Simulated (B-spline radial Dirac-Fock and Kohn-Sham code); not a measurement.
**Scattering functions of Md³³⁺**

System: mendelevium as Md³³⁺, [Xe] 4f14.

The run's input, task.json:

```json
{"items": [{
  "Z": 101,
  "q": 33,
  "cfg": [[1, 0, 2], [2, 0, 2], [2, 1, 6], [3, 0, 2], [3, 1, 6], [3, 2, 10], [4, 0, 2], [4, 1, 6], [4, 2, 10], [4, 3, 14], [5, 0, 2], [5, 1, 6]],
  "A": 258,
  "rrms": 5.8921,
  "do": ["scatter"],
  "s": [0.0, 0.05, 0.1, 0.15, 0.2, 0.25, 0.3, 0.35, 0.4, 0.45, 0.5, 0.6, 0.7, 0.8, 0.9, 1.0, 1.1, 1.2, 1.4, 1.6, 1.8, 2.0, 2.5, 3.0, 3.5, 4.0, 5.0, 6.0],
  "pz": [0, 0.1, 0.14, 0.2, 0.28, 0.4, 0.56, 0.79, 1.1, 1.6, 2.2, 3.2, 4.5, 6.3, 8.9, 13.0, 18.0, 25.0, 35.0, 50.0, 70.0],
  "hv_scatter": [2000, 8047.8, 10000, 17479.3, 20000, 50000, 100000, 1000000]
}]}
```

Command: `python xray_run.py task.json out`

Calculated with a radial finite-basis atomic code, using Dirac-Fock orbitals of the configuration average with a finite nucleus. f₀ is the Fourier transform of the spherical electron density, S the Waller-Hartree incoherent function, and s = sin θ/λ.

| s (Å⁻¹) | f₀ | S |
| --- | --- | --- |
| 0 | 68.000 | 0.000 |
| 0.05 | 67.883 | 0.101 |
| 0.1 | 67.533 | 0.400 |
| 0.15 | 66.957 | 0.884 |
| 0.2 | 66.166 | 1.533 |
| 0.25 | 65.176 | 2.324 |
| 0.3 | 64.003 | 3.230 |
| 0.35 | 62.669 | 4.225 |
| 0.4 | 61.195 | 5.283 |
| 0.45 | 59.606 | 6.384 |
| 0.5 | 57.925 | 7.511 |
| 0.6 | 54.381 | 9.797 |
| 0.7 | 50.736 | 12.078 |
| 0.8 | 47.132 | 14.323 |
| 0.9 | 43.677 | 16.505 |
| 1 | 40.438 | 18.594 |
| 1.1 | 37.451 | 20.562 |
| 1.2 | 34.724 | 22.394 |
| 1.4 | 30.011 | 25.662 |
| 1.6 | 26.157 | 28.529 |
| 1.8 | 23.010 | 31.148 |
| 2 | 20.457 | 33.602 |
| 2.5 | 16.117 | 39.189 |
| 3 | 13.645 | 43.995 |
| 3.5 | 11.909 | 47.836 |
| 4 | 10.361 | 50.773 |
| 5 | 7.688 | 54.893 |
| 6 | 5.979 | 57.752 |

f₀ starts at the number of electrons, 68, and has fallen to half at s ≈ 1.23 Å⁻¹. The sum of ⟨r²⟩ over the electrons is 6.383 bohr².
